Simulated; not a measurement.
Ionisation ladder of gold, from Au XXIII to Au XLIV. Each ion is in the ground configuration listed by NIST, and IE = E(next ion) - E(this ion). Calculated with a radial shooting solver on a logarithmic mesh with Libxc functionals: Dirac Kohn-Sham, exchange-only PBE, spin-unpolarised, spherical densities, finite nucleus; open shells fill j = l - 1/2 first; Fermi nuclear charge, rms radius 5.4371 fm.

species      configuration  E (hartree)  IE, Delta-SCF (eV)  -e(HOMO) (eV)   HOMO  IE, NIST (eV)    kind  error (eV)
Au XXIII    [Kr] 4d10 4f11  -18840.9788              657.81         634.34  4f7/2            650  theory        +7.8
Au XXIV     [Kr] 4d10 4f10  -18816.8046              705.57         681.49  4f7/2            710  theory        -4.4
Au XXV       [Kr] 4d10 4f9  -18790.8754              754.51         729.85  4f7/2            760  theory        -5.5
Au XXVI      [Kr] 4d10 4f8  -18763.1476              804.63         779.38  4f7/2            820  theory       -15.4
Au XXVII     [Kr] 4d10 4f7  -18733.5780              855.89         830.07  4f7/2            870  theory       -14.1
Au XXVIII    [Kr] 4d10 4f6  -18702.1247              913.90         887.34  4f5/2            930  theory       -16.1
Au XXIX      [Kr] 4d10 4f5  -18668.5394              967.77         940.65  4f5/2            990  theory       -22.2
Au XXX       [Kr] 4d10 4f4  -18632.9745              1022.7         995.08  4f5/2           1040  theory       -17.3
Au XXXI      [Kr] 4d10 4f3  -18595.3892              1078.8         1050.6  4f5/2           1100  theory       -21.2
Au XXXII     [Kr] 4d10 4f2  -18555.7432              1136.0         1107.2  4f5/2           1150  theory       -14.0
Au XXXIII    [Kr] 4d10 4f1  -18513.9969              1194.2         1164.9  4f5/2           1210  theory       -15.8
Au XXXIV         [Kr] 4d10  -18470.1112              1473.6         1445.8  4d5/2           1475  theory        -1.4
Au XXXV           [Kr] 4d9  -18415.9584              1529.5         1501.4  4d5/2           1527  theory        +2.5
Au XXXVI          [Kr] 4d8  -18359.7506              1586.0         1557.7  4d5/2           1584  theory        +2.0
Au XXXVII         [Kr] 4d7  -18301.4658              1643.1         1614.5  4d5/2           1644  theory        -0.9
Au XXXVIII        [Kr] 4d6  -18241.0824              1700.8         1671.9  4d5/2           1702  theory        -1.2
Au XXXIX          [Kr] 4d5  -18178.5792              1759.1         1729.8  4d5/2           1758  theory        +1.1
Au XL             [Kr] 4d4  -18113.9351              1845.3         1815.3  4d3/2           1845  theory        +0.3
Au XLI            [Kr] 4d3  -18046.1230              1905.6         1875.3  4d3/2           1904  theory        +1.6
Au XLII           [Kr] 4d2  -17976.0941              1966.5         1935.9  4d3/2           1967  theory        -0.5
Au XLIII          [Kr] 4d1  -17903.8281              2027.9         1997.1  4d3/2           2026  theory        +1.9
Au XLIV               [Kr]  -17829.3051              2263.6         2233.6  4p3/2           2261  theory        +2.6

Reference values: NIST Atomic Spectra Database (exp. = measured, semi-emp. = semi-empirical, theory = theoretical value adopted there). The ionisation energy per charge of the ion left behind rises most, in proportion, at Au XXXIV ([Kr] 4d10), from 36.188 to 43.340 eV. Spin polarisation and multiplet splitting are left out, so open shells lie too high by an amount that depends on their filling.

Beside tabulated values, note that spin-unpolarised runs miss the spin-polarisation part of the exchange energy of open shells.

Timing: 23 timed runs behind this took 0.11 to 0.16 s of wall time each (median 0.14 s), on one thread (processor not recorded).
